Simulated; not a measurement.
All-electron atom: Pm2+ in [Xe] 4f5. All-electron calculation, Dirac Kohn-Sham, LDA (Slater exchange, Perdew-Wang correlation), spin-unpolarised, spherical densities, finite nucleus; open shells are shared between the two j in proportion to 2j + 1; Fermi nuclear charge, rms radius 4.962 fm. Program: a radial shooting solver on a logarithmic mesh with Libxc functionals.

Unscreened Slater integrals over Kohn-Sham orbitals (hartree). Large and small components are both included.

integral,value
"F0(4f7/2,4f7/2)",0.90989
"F2(4f7/2,4f7/2)",0.41476
"F4(4f7/2,4f7/2)",0.25688
"F6(4f7/2,4f7/2)",0.18388
"F0(4f7/2,4f5/2)",0.91638
"F2(4f7/2,4f5/2)",0.41813
"F4(4f7/2,4f5/2)",0.25904
"G2(4f7/2,4f5/2)",0.41742
"G4(4f7/2,4f5/2)",0.25863
"G6(4f7/2,4f5/2)",0.18516
"F0(4f7/2,5p3/2)",0.61815
"F2(4f7/2,5p3/2)",0.22511
"G2(4f7/2,5p3/2)",0.13296
"G4(4f7/2,5p3/2)",0.099226
"F0(4f7/2,5p1/2)",0.64488
"G4(4f7/2,5p1/2)",0.11054
"F0(4f5/2,4f5/2)",0.92298
"F2(4f5/2,4f5/2)",0.42159
"F4(4f5/2,4f5/2)",0.26128
"F0(4f5/2,5p3/2)",0.62027
"F2(4f5/2,5p3/2)",0.22400
"G2(4f5/2,5p3/2)",0.13064
"G4(4f5/2,5p3/2)",0.097782
"F0(4f5/2,5p1/2)",0.64726
"G2(4f5/2,5p1/2)",0.14698
"F0(5p3/2,5p3/2)",0.52721
"F2(5p3/2,5p3/2)",0.28344
"F0(5p3/2,5p1/2)",0.54117
"G2(5p3/2,5p1/2)",0.28846
"F0(5p1/2,5p1/2)",0.55667

The run behind this took 0.15 s (wall time) on one thread (processor not recorded).
